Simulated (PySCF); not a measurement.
## Radial density of At²⁺ (astatine, charge +2)

r2SCAN0, [Xe] 4f14 5d10 6s2 6p3, high-spin 4S determinant. All numbers are calculated (PySCF 2.14, the spin-free X2C one-electron Hamiltonian (Gaussian nucleus), in aug-cc-pVTZ-DK3 (9s8p6d3f, 84 functions)).

| r (bohr) | 4πr²ρ (e/bohr) | 4πr²(ρα − ρβ) |
| --- | --- | --- |
| 0.0145 | 111.5 | 0.0173 |
| 0.0244 | 112.1 | 0.0403 |
| 0.0411 | 159.4 | 0.0333 |
| 0.0691 | 135.9 | -0.0114 |
| 0.116 | 148.9 | 0.0702 |
| 0.196 | 103.5 | -0.0009 |
| 0.329 | 106.0 | 0.1241 |
| 0.553 | 44.42 | 0.1611 |
| 0.931 | 24.89 | 0.0266 |
| 1.57 | 7.398 | 1.1024 |
| 2.63 | 1.947 | 1.3413 |
| 4.43 | 0.08628 | 0.0788 |
| 7.45 | 0.0002138 | 0.0002 |

Densities and radii are taken from the X2C orbitals without a picture-change correction, which distorts them close to the nucleus.

Spin-orbit coupling, which splits the p, d and f shells strongly at this Z, is absent. Spin-orbit coupling is strong in this species (close to jj coupling), so the high-spin LS determinant is a model state, not a physical level.

Task: Where is the radial spin density 4πr²(ρα − ρβ) most negative, and why is it negative at all?

Result: Around r = 0.0691 bohr, down to -0.0114 e/bohr: exchange with the open shell polarises the paired shells in an unrestricted calculation.
